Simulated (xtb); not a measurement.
xtb input (GFN2-xTB):

```bash
xtb mol.xyz --gfn 2 --sp --chrg -1 --uhf 0
```
mol.xyz:
```
3

Hf     0.28608069     0.20739972    -0.15815526
O     -0.86987354     1.27221407    -0.92475992
Cl    -0.80228361    -1.47708780     1.10501517
```

End of the output:

```
         :::::::::::::::::::::::::::::::::::::::::::::::::::::
         ::                     SUMMARY                     ::
         :::::::::::::::::::::::::::::::::::::::::::::::::::::
         :: total energy             -10.288725887824 Eh    ::
         :: gradient norm              0.017987789579 Eh/a0 ::
         :: HOMO-LUMO gap              0.570203353462 eV    ::
         ::.................................................::
         :: SCC energy               -10.311378798273 Eh    ::
         :: -> isotropic ES            0.172379539762 Eh    ::
         :: -> anisotropic ES          0.002903208729 Eh    ::
         :: -> anisotropic XC         -0.014734111161 Eh    ::
         :: -> dispersion             -0.002038231523 Eh    ::
         :: repulsion energy           0.022652910449 Eh    ::
         :: add. restraining           0.000000000000 Eh    ::
         :: total charge              -1.000000000000 e     ::
         :::::::::::::::::::::::::::::::::::::::::::::::::::::

           -------------------------------------------------
          |                Property Printout                |
           -------------------------------------------------

    * Orbital Energies and Occupations

         #    Occupation            Energy/Eh            Energy/eV
      -------------------------------------------------------------
         1        2.0000           -0.8673543             -23.6019
         2        2.0000           -0.4441200             -12.0851
Note: The following floating-point exceptions are signalling: IEEE_UNDERFLOW_FLAG IEEE_DENORMAL
normal termination of xtb
         3        2.0000           -0.2865268              -7.7968
         4        2.0000           -0.2421427              -6.5890
         5        2.0000           -0.2376677              -6.4673
         6        2.0000           -0.2111229              -5.7449
         7        2.0000           -0.1999630              -5.4413
         8        2.0000           -0.1945130              -5.2930
         9        2.0000           -0.1183534              -3.2206 (HOMO)
        10        0.0000           -0.0973988              -2.6504 (LUMO)
        11                         -0.0885787              -2.4103
        12                         -0.0790334              -2.1506
        13                         -0.0574564              -1.5635
        14                          0.0661084               1.7989
        15                          0.1500708               4.0836
        16                          0.2490264               6.7764
        17                          0.2491216               6.7789
        18                          0.2537962               6.9061
        19                          0.2538010               6.9063
        20                          0.2614921               7.1156
       ...                                ...                  ...
        22                          0.6600120              17.9598
      -------------------------------------------------------------
                  HL-Gap            0.0209546 Eh            0.5702 eV
             Fermi-level           -0.1078761 Eh           -2.9355 eV

     #   Z          covCN         q      C6AA      α(0)
     1  72 Hf       1.428     0.140   762.326    75.686
     2   8 O        0.699    -0.584    25.820     6.808
     3  17 Cl       0.729    -0.555   117.476    16.578

 Mol. C6AA /au·bohr⁶  :       1809.785519
 Mol. C8AA /au·bohr⁸  :     228813.970826
 Mol. α(0) /au        :         99.073065

Wiberg/Mayer (AO) data.
largest (>0.10) Wiberg bond orders for each atom

 ---------------------------------------------------------------------------
     #   Z sym  total        # sym  WBO       # sym  WBO       # sym  WBO
 ---------------------------------------------------------------------------
     1  72 Hf   2.893 --     2 O    2.153     3 Cl   0.740
     2   8 O    2.229 --     1 Hf   2.153
     3  17 Cl   0.817 --     1 Hf   0.740
 ---------------------------------------------------------------------------

Topologies differ in total number of bonds
Writing topology from bond orders to xtbtopo.mol

molecular dipole:
                 x           y           z       tot (Debye)
 q only:        1.878       0.200      -0.180
   full:        2.784      -0.084       0.014       7.080
molecular quadrupole (traceless):
                xx          xy          yy          xz          yz          zz
 q only:        3.123      -0.018      -4.178       0.086       8.513       1.055
  q+dip:        6.257      -0.128      -6.451       0.128      10.814       0.194
   full:        8.049       1.205      -7.146      -0.917      10.079      -0.903

           -------------------------------------------------
          | TOTAL ENERGY              -10.288725887824 Eh   |
          | GRADIENT NORM               0.017987789579 Eh/α |
          | HOMO-LUMO GAP               0.570203353462 eV   |
           -------------------------------------------------

------------------------------------------------------------------------
------------------------------------------------------------------------
 total:
 SCF:
```

This state (charge -1, singlet) is run at the relaxed geometry of the species with charge 0 and multiplicity 2.
